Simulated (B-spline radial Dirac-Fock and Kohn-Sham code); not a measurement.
## 2p3/2 emission of Hs³⁺

System: hassium as Hs³⁺ in the configuration [Rn] 5f14 6d4 7s1 (predicted ground configuration).

The run's input, task.json:

```json
{"items": [{
  "Z": 108,
  "q": 3,
  "cfg": [[1, 0, 2], [2, 0, 2], [2, 1, 6], [3, 0, 2], [3, 1, 6], [3, 2, 10], [4, 0, 2], [4, 1, 6], [4, 2, 10], [4, 3, 14], [5, 0, 2], [5, 1, 6], [5, 2, 10], [5, 3, 14], [6, 0, 2], [6, 1, 6], [6, 2, 4], [7, 0, 1]],
  "A": 269,
  "rrms": 5.9666,
  "do": ["binding", "quiet", "decay"],
  "holes": ["K", "L1", "L2", "L3", "M1", "M2", "M3", "M4", "M5", "N1", "N2", "N3", "N4", "N5", "N6", "N7"]
}]}
```

Run with: `python xray_run.py task.json out`

Calculated with a B-spline atomic structure program, using independent-particle radiative and Coulomb Auger rates from relativistic LDA hole-state orbitals, with Dirac-Fock energies.

```
        line  multipole  energy (eV)  width (meV)  share (%)
  Lℓ (L3-M1)         E1      15693.8          429       5.68
       L3-M2         E2      16185.3         5.79     0.0767
       L3-M3         E2      18289.8         5.55     0.0736
 Lα2 (L3-M4)         E1      19035.8          553       7.34
 Lα1 (L3-M5)         E1      19408.5         4850       64.3
 Lβ6 (L3-N1)         E1      22356.9          111       1.47
       L3-N3         E2      23186.2         1.61     0.0213
Lβ15 (L3-N4)         E1      23548.3          118       1.56
 Lβ2 (L3-N5)         E1      23648.2         1110       14.7
       L3-N6         E2      24125.3         2.69     0.0356
       L3-N7         E2      24153.5         14.5      0.192
 Lβ7 (L3-O1)         E1      24327.2         32.1      0.425
       L3-O4         E1      24743.5         27.4      0.364
 Lβ5 (L3-O5)         E1      24767.3          259       3.43
       L3-P1         E1            –         7.35     0.0974
       L3-O7         E2      24949.1         2.84     0.0377
       L3-P5         E1      24992.2         12.3      0.163
```

The listed lines hold 99.9 % of the radiative rate. A dash stands for an energy that rests on an unreliable hole state. The radiative width is 7.54 eV in the length form and 7.66 eV in the velocity form; the two differ because the transition energies are not eigenvalue differences of the potential that gave the orbitals.
